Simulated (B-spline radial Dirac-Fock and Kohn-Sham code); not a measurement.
**Binding energies of Ra³¹⁺**

System: the Ra³¹⁺ ion in the configuration [Kr] 4d10 4f11; nuclear rms radius 5.7211 fm (A = 226).

Input file task.json (cfg lists n, l and occupation; rrms is the nuclear radius in fm):

```json
{"items": [{
  "Z": 88,
  "q": 31,
  "cfg": [[1, 0, 2], [2, 0, 2], [2, 1, 6], [3, 0, 2], [3, 1, 6], [3, 2, 10], [4, 0, 2], [4, 1, 6], [4, 2, 10], [4, 3, 11]],
  "A": 226,
  "rrms": 5.7211,
  "do": ["binding"]
}]}
```

Run with: `python xray_run.py task.json out`

Level of theory: relaxed Dirac-Fock hole states (ΔSCF) with Breit and QED corrections and a finite nucleus; an atomic code on a B-spline grid. Correlation and solid-state effects are left out. Energies are counted from the vacuum level.

All terms are in eV, carry their sign (relaxation lowers the binding energy) and add up to the binding energy; ⟨r⟩ is the mean radius of the orbital in the initial state.

| subshell | −ε (Koopmans) | relaxation | Gaunt | retardation | self-energy | vacuum polarisation | binding energy | ⟨r⟩ (bohr) |
| --- | --- | --- | --- | --- | --- | --- | --- | --- |
| K (1s) | 105641.6 | -82.17 | -454.24 | 43.36 | -285.81 | 66.99 | 104929.8 | 0.015 |
| L1 (2s) | 20372.0 | -42.80 | -54.33 | 4.15 | -45.42 | 10.18 | 20243.8 | 0.060 |
| L2 (2p1/2) | 19625.1 | -48.11 | -91.97 | 9.14 | -3.09 | 1.00 | 19492.0 | 0.049 |
| L3 (2p3/2) | 16543.6 | -43.02 | -59.79 | 13.84 | -4.11 | -0.30 | 16450.2 | 0.059 |
| M1 (3s) | 5847.7 | -18.34 | -10.98 | 0.85 | -10.73 | 2.38 | 5810.8 | 0.157 |
| M2 (3p1/2) | 5510.9 | -19.66 | -18.47 | 1.57 | -1.03 | 0.26 | 5473.6 | 0.148 |
| M3 (3p3/2) | 4798.4 | -17.15 | -11.72 | 2.83 | -1.12 | -0.08 | 4771.2 | 0.165 |
| M4 (3d3/2) | 4262.7 | -20.26 | -8.55 | 0.86 | 0.64 | -0.10 | 4235.2 | 0.143 |
| M5 (3d5/2) | 4115.9 | -19.39 | -6.12 | 0.93 | 0.26 | -0.09 | 4091.5 | 0.148 |
| N1 (4s) | 2148.7 | -3.92 | -2.95 | 0.26 | -2.95 | 0.66 | 2139.8 | 0.338 |
| N2 (4p1/2) | 1997.5 | -4.05 | -4.79 | 0.43 | -0.27 | 0.07 | 1988.9 | 0.336 |
| N3 (4p3/2) | 1804.7 | -3.19 | -2.94 | 0.77 | -0.30 | -0.02 | 1799.1 | 0.367 |
| N4 (4d3/2) | 1560.3 | -3.45 | -1.87 | 0.20 | 0.15 | -0.02 | 1555.4 | 0.362 |
| N5 (4d5/2) | 1523.2 | -3.17 | -1.27 | 0.23 | 0.06 | -0.02 | 1519.1 | 0.371 |
| N6,7 (4f) | 1206.9 | -3.70 | -0.25 | 0.02 | 0.10 | -0.02 | 1203.1 | 0.358 |

For the deepest level, K (1s), the Breit terms make up -0.392 % of the binding energy, QED -0.209 % and orbital relaxation -0.078 %.

Going to the tabulated ground configuration of the next ion removes an electron from N6,7 (4f), computed at 1203.1 eV. NIST lists 1180 ± 60 eV as the ionisation energy of this species (theoretical), -23.05 eV from the computed value, within the stated uncertainty.
